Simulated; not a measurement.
Values are calculated unless marked as measured or tabulated.
All-electron atom: Pu I in [Rn] 5f6 7s2. Level of theory: non-relativistic Kohn-Sham, revPBE, spin-unpolarised, spherical densities, point nucleus; relativity is left out, which matters for an element this heavy (a radial shooting solver on a logarithmic mesh with Libxc functionals).

Local quantities along the radius. ELF = 1/(1 + alpha^2) is the electron localisation function; alpha = (tau - tau_W)/tau_unif compares the Pauli kinetic energy density with that of the uniform gas; -r V(r) is the screened charge that the Kohn-Sham potential presents (atomic units).

r (bohr)    ELF     alpha  -r V(r)
0.001236  0.999   0.02761    93.29
0.001729  0.999   0.03129    92.99
0.002419  0.999   0.03729    92.58
0.003386  0.998   0.04769    91.99
0.004738  0.995   0.06731    91.19
0.00663   0.988    0.1087    90.09
0.009277  0.958    0.2084    88.60
0.01298   0.815    0.4758    86.62
0.01817   0.463     1.078    84.01
0.02542   0.346     1.375    80.65
0.03557   0.589    0.8352    76.47
0.04978   0.699    0.6558    71.26
0.06965   0.460     1.084    64.94
0.09747   0.463     1.078    57.66
0.1364    0.672    0.6981    49.58
0.1909    0.366     1.317    40.87
0.2671    0.577    0.8567    32.21
0.3737    0.676    0.6917    24.21
0.523     0.254     1.715    17.35
0.7318    0.683    0.6805    11.90
1.024     0.450     1.105    7.493
1.433     0.405     1.212    4.562
2.005     0.606    0.8069    2.773
2.806     0.179     2.145    1.598
3.927     0.184     2.108    1.050
5.495     0.966    0.1870   0.8506
7.689     0.999   0.02328   0.4846
10.76     1.000  0.006241   0.3743
15.06     1.000  0.004079   0.1313

On this mesh the ELF has minima near r = 0.025, 0.082, 0.23, 0.52, 1.2, 3.3 bohr, which separate the shells, and maxima near 0.050 (0.70), 0.14 (0.67), 0.32 (0.72), 0.73 (0.68), 2.0 (0.61).

Self-consistent cycle (total energy in hartree, residual of the potential): 1: -27012.78139, 5e+00; 2: -27013.07488, 3e+00; 3: -27013.24183, 2e-01; 4: -27013.24422, 6e-02; 5: -27013.24447, 8e-03; 6: -27013.24449, 6e-04; 7: -27013.24449, 2e-04; 8: -27013.24449, 3e-05; 9: -27013.24449, 2e-05; 10: -27013.24449, 1e-05; 11: -27013.24449, 8e-07; 12: -27013.24449, 8e-08; 13: -27013.24449, 4e-08; 14: -27013.24449, 1e-08.

Cost: the calculation behind this took 0.16 s of wall time on one thread (processor not recorded).
